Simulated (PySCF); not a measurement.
The numbers below are computed, except where a source is named.
## Si2Ge2H9

Si2Ge2H9 is a small molecule (built as: Ge site whose three back bonds go to SiH3, SiH3, GeH3), neutral, doublet. The structure, one conformer, was relaxed in the gas phase by PBE0-D3(BJ)/def2-SVP. No frequency run checks that it is a minimum.

SMILES: [SiH3][Ge]([SiH3])[GeH3]

| atom | x (Å) | y (Å) | z (Å) |
| --- | --- | --- | --- |
| Ge1 | -0.229 | -0.566 | -0.197 |
| Si2 | 0.746 | -1.075 | 1.911 |
| Si3 | -2.155 | 0.821 | -0.064 |
| Ge4 | 1.366 | 0.141 | -1.880 |
| H5 | -0.305 | -1.604 | 2.833 |
| H6 | 1.808 | -2.112 | 1.732 |
| H7 | 1.365 | 0.137 | 2.535 |
| H8 | -1.791 | 2.217 | 0.338 |
| H9 | -2.832 | 0.873 | -1.396 |
| H10 | -3.105 | 0.265 | 0.948 |
| H11 | 2.483 | -0.910 | -2.018 |
| H12 | 0.654 | 0.301 | -3.236 |
| H13 | 2.007 | 1.493 | -1.500 |

EPR values by unrestricted B3LYP, IGLO-III on Si, def2-TZVP-core on Ge, pcH-1 on H (-core: s and p functions uncontracted, three tight s functions added).

(1) Predict g and the largest hyperfine couplings. Where does the spin sit?

(2) How do the isotropic couplings move with BHandHLYP?

Results:

(1) g = 2.0017, 2.0364, 2.0364. The spin sits on Ge1 (89 %, bonded to 1 Ge + 2 Si) by Mulliken populations.
```tsv
atom	isotope	isotropic (MHz)	dipolar, principal values (MHz)
Ge1	73Ge	-105.9	-65.9, 32.8, 33.0
H13	1H	73.9	-1.7, -0.7, 2.4
H7	1H	69.6	-2.3, -0.2, 2.4
H8	1H	69.4	-2.3, -0.2, 2.4
Si2	29Si	-4.8	-5.3, 1.3, 4.0
Si3	29Si	-4.5	-5.3, 1.3, 3.9
```

(2) Ge1 -105.9 to -122.8 MHz, H13 73.9 to 70.8 MHz, H7 69.6 to 66.3 MHz, H8 69.4 to 66.1 MHz.

Hyperfine couplings lack scalar relativity, which matters from Cu on.

Of two timed runs behind this (inputs of 13 atoms), the shorter took 2.7 min of wall time and the longer 2.9 min, on one thread of AMD EPYC 9R45. The hosts were shared, so the times are rough.
